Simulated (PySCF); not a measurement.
## Finite-field polarisability of Si(2+) (silicon, charge +2)

[Ne] 3s2, closed-shell 1S. Computed with PySCF 2.14 in def2-TZVPPD, with no relativity, point nucleus. Frozen: [Ne]. Energy changes in a uniform field (μhartree):

| axis | F (au) | HF | MP2 | CCSD | CCSD(T) |
| --- | --- | --- | --- | --- | --- |
| x | 0.004 | -100.439 | -97.506 | -96.185 | -96.185 |
| x | 0.008 | -401.776 | -390.045 | -384.760 | -384.760 |

(1) Derive α along x at CCSD(T) from the two fields.

(2) And the mean polarisability at each level?

## Answers

(1) With ΔE = −αF²/2 − γF⁴/24, α = −(16 ΔE(F) − ΔE(2F))/(6F²) = 12.02 bohr³.

(2) HF 12.55, MP2 12.19, CCSD 12.02, CCSD(T) 12.02 bohr³.
